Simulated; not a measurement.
Reaction (ligand exchange at a B–C bond): `CB(O)C(=N)S` + CH₃NH₂ → `CNB(C)O` + `N=CS`

Gas-phase electronic energies from the program, PBE0-D4/def2-TZVP geometries. CBS: MP2 limit from def2 TZ/QZ plus the TZ coupled-cluster correction, frozen cores. This one scheme is used for every species. Functionals use def2-TZVPP. B3LYP here is the variant with VWN-RPA as its local correlation; programs differ in this. Each species was taken in one conformer, which may not be the lowest.

```
             level  ΔE (kJ/mol)  difference from CCSD(T)/CBS
            PBE-D4       -101.9                         -1.5
         r2SCAN-D4       -105.1                         -4.7
           PBE0-D4       -103.8                         -3.4
          B3LYP-D4       -105.6                         -5.2
           ωB97X-V       -103.1                         -2.7
           ωB97M-V       -103.5                         -3.1
            B2PLYP       -107.8                         -7.4
               PBE       -105.0                         -4.6
            r2SCAN       -105.9                         -5.5
              PBE0       -106.6                         -6.2
             B3LYP       -110.5                        -10.1
     HF/def2-TZVPP       -114.2                        -13.8
    MP2/def2-TZVPP       -103.6                         -3.2
SCS-MP2/def2-TZVPP       -104.1                         -3.7
   CCSD/def2-TZVPP       -104.9                         -4.5
CCSD(T)/def2-TZVPP       -102.4                         -2.0
     HF/def2-QZVPP       -113.9                        -13.5
    MP2/def2-QZVPP       -102.4                         -2.0
SCS-MP2/def2-QZVPP       -103.0                         -2.6
      HF/CBS(def2)       -113.8                        -13.4
     MP2/CBS(def2)       -101.6                         -1.2
    CCSD/CBS(def2)       -102.9                         -2.5
       CCSD(T)/CBS       -100.4                            0
```

Largest T1 diagnostic among the species: 0.014.

In def2-TZVPP, CCSD(T) changes the Hartree–Fock value by +11.7 kJ/mol (the triples alone add +2.5 kJ/mol) and MP2 changes it by +10.5 kJ/mol. The D4 term adds +5.0 kJ/mol with B3LYP and +2.8 kJ/mol with PBE0; it sums over pairs of atoms, weighted by their polarisabilities, and B3LYP, whose exchange is more repulsive, gets the larger term.

CCSD(T)/CBS has its own doubt, a few kJ/mol and more with outer-core shells, so smaller differences from it don't rank the levels.

Wall times of runs on species here (6 to 13 atoms): PBE-D4/def2-TZVPP single point (4 runs), 1.1 to 3.1 s each; r2SCAN-D4/def2-TZVPP single point (4 runs), 2.1 to 11 s each; wB97X-V/def2-TZVPP single point (4 runs), 3.3 to 7 s each; B97M-V/def2-TZVPP single point (2 runs), 3.6 to 16 s each; MP2/def2-QZVPP single point (3 runs), 4.9 to 28 s each; PBE0-D4/def2-TZVP vibrational analysis (2 runs), 25 s to 3 min each. They ran on 2 to 4 threads of various AMD EPYC and Intel Xeon processors (where recorded). Some hosts were shared, so the times are rough. The program was a development build.
